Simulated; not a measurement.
Total energies of C3H4SSi.

```json
{"atom": "Si1", "x (Å)": "-1.1866", "y (Å)": "-0.8701", "z (Å)": "0.9204"}
{"atom": "C2", "x (Å)": "0.1251", "y (Å)": "0.2274", "z (Å)": "0.2564"}
{"atom": "C3", "x (Å)": "1.2736", "y (Å)": "0.2575", "z (Å)": "-0.3783"}
{"atom": "C4", "x (Å)": "1.7486", "y (Å)": "0.8254", "z (Å)": "-1.4853"}
{"atom": "S5", "x (Å)": "0.0291", "y (Å)": "1.5289", "z (Å)": "-1.0976"}
{"atom": "H6", "x (Å)": "-1.8048", "y (Å)": "-1.7138", "z (Å)": "-0.1356"}
{"atom": "H7", "x (Å)": "-0.5294", "y (Å)": "-1.7277", "z (Å)": "1.9370"}
{"atom": "H8", "x (Å)": "-2.2373", "y (Å)": "-0.0375", "z (Å)": "1.5519"}
{"atom": "H9", "x (Å)": "2.5816", "y (Å)": "1.5099", "z (Å)": "-1.5690"}
```

Total charge 0; spin multiplicity 1. Geometry: relaxed with PBE0-D4/def2-TZVP. Basis def2-TZVPP, the Gaussian-basis code of the program.

RPA on PBE orbitals: Hartree–Fock energy of these orbitals -802.19906 Eh, correlation -1.26827 Eh (frozen core).

```tsv
functional	energy without D4 (Eh)	D4 term (kJ/mol)
B97M-V	-804.11789	–
BHLYP	-804.19856	-30.6
```

Q: Give the same for LDA (SPW92), PBE, revPBE, BLYP, r2SCAN, PBE0, B3LYP, r2SCANh, r2SCAN0, HSE06 (plane-wave form), CAM-B3LYP, LC-ωPBE, ωB97X-V, ωB97M-V, B2PLYP, PBE-QIDH. (Best estimate.)

A: Computed: 
```
             functional  energy without D4 (Eh)  D4 term (kJ/mol)
            LDA (SPW92)              -800.67618                 –
                    PBE              -803.81542             -23.8
                 revPBE              -804.12717             -70.6
                   BLYP              -804.23498             -52.5
                 r2SCAN              -804.16128              -5.6
                   PBE0              -803.87840             -20.1
                  B3LYP              -804.32198             -38.8
                r2SCANh              -804.14990              -6.0
                r2SCAN0              -804.13399              -6.7
HSE06 (plane-wave form)              -803.85813             -18.8
              CAM-B3LYP              -804.22325             -20.5
                LC-ωPBE              -803.97519                 –
                ωB97X-V              -804.13706                 –
                ωB97M-V              -804.19193                 –
                 B2PLYP              -803.93293                 –
               PBE-QIDH              -803.68448                 –
```

B3LYP takes the VWN-RPA correlation (the form of Gaussian; ORCA's B3LYP/G). HSE06 is the plane-wave form, built on full-range PBE exchange. The double hybrids freeze the cores in their second-order part.

LC-ωPBE has ω = 0.4 bohr⁻¹.

Wall-clock times of runs on this molecule (9 atoms): LC-wPBE/def2-TZVPP single point, 5.5 s; PBE0-D4/def2-TZVPP single point, 7 s; wB97X-V/def2-TZVPP single point, 15 s; wB97M-V/def2-TZVPP single point, 23 s; PBE0-D4/def2-TZVP relaxation, 88 s; PBE0-D4/def2-TZVP vibrational analysis, 3.9 min. They ran on 2 threads of Arm Neoverse V1. The hosts were shared, so the times are rough. The program was a development build.
